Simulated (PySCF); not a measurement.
Intended: CH3Cl, charge +1, doublet, geometry from GFN2-xTB (a state made from the parent by changing its charge; the spin is typed, not shown lowest), CASSCF(3,5)/cc-pVDZ (PySCF).

Here is a job for PySCF.
```python
from pyscf import gto, scf, mcscf
import numpy

mol = gto.Mole()
mol.atom = '''
    C    -0.00131604    0.04523262   -1.08238306
    Cl    0.00077875   -0.02676598    0.64048998
    H    -0.03211593    1.09416315   -1.42147319
    H     0.90873300   -0.42897516   -1.48626886
    H    -0.88195964   -0.48156210   -1.48628921
'''
mol.basis = 'cc-pvdz'
mol.charge = 1
mol.spin = 1
mol.verbose = 4
mol.build()

mf = scf.ROHF(mol)
mf.kernel()
mc = mcscf.CASSCF(mf, 5, 4)
mc.fix_spin_(ss=0.75)
mc.kernel()
occ = numpy.linalg.eigvalsh(mc.fcisolver.make_rdm1(mc.ci, mc.ncas, mc.nelecas))[::-1]
ss = mc.fcisolver.spin_square(mc.ci, mc.ncas, mc.nelecas)[0]
print('natural occupations', occ.round(4), ' <S^2>', round(ss, 4))
```

What the program printed (banner, timings and long lists left out):

```
initial guess = minao
damping factor = 0
level_shift factor = 0
DIIS = <class 'pyscf.scf.diis.CDIIS'>
diis_start_cycle = 1
diis_space = 8
diis_damp = 0
SCF conv_tol = 1e-09
SCF conv_tol_grad = None
SCF max_cycles = 50
direct_scf = True
direct_scf_tol = 1e-13
num. doubly occ = 12  num. singly occ = 1
Set gradient conv threshold to 3.16228e-05
init E= -499.20396357578
  HOMO = -0.36333557061823  LUMO = 0.0957951727245465  gap/eV = 12.49358
cycle= 1 E= -498.617431482032  delta_E= 0.587  |g|= 0.46  |ddm|= 1.28
  HOMO = -0.633619991720245  LUMO = -0.141397074245577  gap/eV = 13.39407
cycle= 2 E= -498.691011676478  delta_E= -0.0736  |g|= 0.33  |ddm|= 0.483
  HOMO = -0.609308385497144  LUMO = -0.0816020949920442  gap/eV = 14.35962
cycle= 3 E= -498.721329231124  delta_E= -0.0303  |g|= 0.0553  |ddm|= 0.168
  HOMO = -0.577498391374988  LUMO = -0.064475944374117  gap/eV = 13.96005
cycle= 4 E= -498.727586773427  delta_E= -0.00626  |g|= 0.0403  |ddm|= 0.106
  HOMO = -0.587701678060405  LUMO = -0.0645983759359767  gap/eV = 14.23437
cycle= 5 E= -498.728813627666  delta_E= -0.00123  |g|= 0.0122  |ddm|= 0.0479
  HOMO = -0.589975956428831  LUMO = -0.0641386880160586  gap/eV = 14.30876
cycle= 6 E= -498.728956333814  delta_E= -0.000143  |g|= 0.00306  |ddm|= 0.0181
  HOMO = -0.589603124942797  LUMO = -0.0640503839453093  gap/eV = 14.30102
cycle= 7 E= -498.728965107275  delta_E= -8.77e-06  |g|= 0.00052  |ddm|= 0.00519
  HOMO = -0.589599899044569  LUMO = -0.0640819925567278  gap/eV = 14.30007
cycle= 8 E= -498.728965312341  delta_E= -2.05e-07  |g|= 9.65e-05  |ddm|= 0.000751
  HOMO = -0.589587577554891  LUMO = -0.0640733853375952  gap/eV = 14.29997
cycle= 9 E= -498.728965321556  delta_E= -9.22e-09  |g|= 1.98e-05  |ddm|= 0.000194
  HOMO = -0.589581648517615  LUMO = -0.0640730513675463  gap/eV = 14.29982
cycle= 10 E= -498.728965321993  delta_E= -4.37e-10  |g|= 5.28e-06  |ddm|= 3.6e-05
  HOMO = -0.589580419029567  LUMO = -0.0640728767541088  gap/eV = 14.29979
Extra cycle  E= -498.728965322039  delta_E= -4.66e-11  |g|= 3.12e-06  |ddm|= 9.51e-06
converged SCF energy = -498.728965322039
Traceback (most recent call last):
  File "input.py", line 22, in <module>
  File "site-packages/pyscf/mcscf/mc1step.py", line 870, in kernel
  File "site-packages/pyscf/mcscf/casci.py", line 875, in check_sanity
  File "site-packages/pyscf/mcscf/casci.py", line 825, in ncore
AssertionError
```

Question: Diagnose this run.

Answer: The active electrons leave an odd number for the core. The run stops with an error: `AssertionError`. Mend: 3 active electrons.
```diff
 mf.kernel()
-mc = mcscf.CASSCF(mf, 5, 4)
+mc = mcscf.CASSCF(mf, 5, 3)
 mc.fix_spin_(ss=0.75)
```
The mended run converges to -498.75259 Eh.
